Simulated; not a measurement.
C₄H₁₀BO₂, charge +1, singlet, at a GFN2-xTB geometry (a state made from the parent by changing its charge). Base run: B3LYP/STO-3G.

The input:
Input:
```yaml
crystal:
  periodic: [false, false, false]
  atoms:
    - {symbol: C, position_ang: [3.08816352, 0.52188697, 0.40941186]}
    - {symbol: C, position_ang: [2.49696356, -0.74970514, -0.16352608]}
    - {symbol: O, position_ang: [1.08456155, -0.63337810, -0.34427484]}
    - {symbol: B, position_ang: [-0.01691134, -0.08560549, -0.34755092]}
    - {symbol: O, position_ang: [-1.12552942, 0.42599798, -0.49767055]}
    - {symbol: C, position_ang: [-2.51771601, 0.64465589, -0.26296482]}
    - {symbol: C, position_ang: [-3.02515910, -0.20295747, 0.88541441]}
    - {symbol: H, position_ang: [2.91638472, 1.36473831, -0.25548397]}
    - {symbol: H, position_ang: [2.66344998, 0.74489984, 1.38502704]}
    - {symbol: H, position_ang: [4.16006899, 0.38716791, 0.52409368]}
    - {symbol: H, position_ang: [2.65161723, -1.60183455, 0.50511035]}
    - {symbol: H, position_ang: [2.91492336, -0.97873443, -1.14839874]}
    - {symbol: H, position_ang: [-2.62968405, 1.71286070, -0.05435373]}
    - {symbol: H, position_ang: [-3.02913989, 0.40056828, -1.19890596]}
    - {symbol: H, position_ang: [-2.89600898, -1.26159596, 0.67423300]}
    - {symbol: H, position_ang: [-2.50799471, 0.04201753, 1.80978964]}
    - {symbol: H, position_ang: [-4.08482880, -0.00630072, 1.02219428]}
basis:
  gaussian:
    orbitals: STO-3G
hamiltonian:
  xc: b3lyp
total_charge: 1
```

Each row names what was changed in the base input (with any setting that the change needs).

```tsv
change	E (Eh)
base	-329.35211
functional = B2PLYP	-328.83639
functional = pbe	-328.93346
functional = b3lyp5	-329.15275
functional = SVWN5	-326.49436
functional = pbe0; dispersion = d3bjatm	-329.01883
functional = B2GP-PLYP	-328.71248
functional = PBE-QIDH	-328.68262
functional = hse06	-328.99108
functional = lc_wpbe	-329.15643
functional = hf	-327.44488
functional = wB97X	-329.31493
functional = pbe; dispersion = d4	-328.94320
```

Absolute energies of different levels of theory aren't comparable as measures of quality.
